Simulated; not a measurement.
`[CH3][GeH]([F])[CH2]F` → 2 C• + 2 F• + Ge• + 6 H•  (atomization)

Program: an electronic-structure code. Geometries: PBE0-D4/def2-TZVP. ΔE: electronic, gas phase. CCSD(T)/CBS adds triple-zeta CCSD(T) − MP2 to the extrapolated MP2 energy (def2 sets, frozen cores). This one scheme is used for every species, atoms too. DFT in def2-TZVPP. No spin–orbit coupling; open shells (•) take unrestricted orbitals. Spin–orbit coupling would lower the free atoms: a little for C, F; clearly for Ge. For Ge outer-core shells are correlated without core-valence functions, so the limit isn't a true one: a few kJ/mol of doubt a bond, and 10 to 20 or more in all where bonds break to atoms. Scalar relativity is left out up to krypton. Each species was taken in one conformer, which may not be the lowest.

| level | ΔE (kJ/mol) |
| --- | --- |
| ωB97M-V | 3940.5 |
| MP2/def2-TZVPP | 3931.2 |
| CCSD/def2-TZVPP | 3816.0 |
| MP2/def2-QZVPP | 3981.3 |

Q: What does CCSD(T)/CBS give? (Best estimate.)

A: the program gave: +3955.0 kJ/mol. The listed levels differ from it by -14.5, -23.8, -139.0, 26.3 kJ/mol.

Largest T1 diagnostic among the species: 0.011.

The D4 term adds +30.1 kJ/mol with B3LYP and +15.8 kJ/mol with PBE0; it sums over pairs of atoms, weighted by their polarisabilities, and B3LYP, whose exchange is more repulsive, gets the larger term. In def2-TZVPP, CCSD(T) changes the Hartree–Fock value by +977.5 kJ/mol (the triples alone add +53.9 kJ/mol) and MP2 changes it by +1038.7 kJ/mol; breaking electron pairs costs correlation energy, which Hartree–Fock lacks. From PBE to PBE0 (25 % exact exchange), in def2-TZVPP and without D4, ΔE moves by −70.3 kJ/mol: exact exchange takes away binding that semilocal exchange gives to molecules.

B3LYP here is the variant with VWN-RPA as its local correlation; programs differ in this.

For atomizations the MP2-based limit and the directly extrapolated one differ by several kJ/mol either way, and by 10 to 25 for some Ge, Se and Sn compounds, so smaller differences from it don't rank the levels.

Wall times of runs on species here (11 atoms): PBE0-D4/def2-TZVPP single point, 4.2 s; wB97M-V/def2-TZVPP single point, 15 s; MP2/def2-QZVPP single point, 40 s; PBE0-D4/def2-TZVP relaxation, 51 s; CCSD(T)/def2-TZVPP single point, 6.8 min. They ran on 4 threads of Arm Neoverse V1. The hosts were shared with other jobs. The program was a development build.
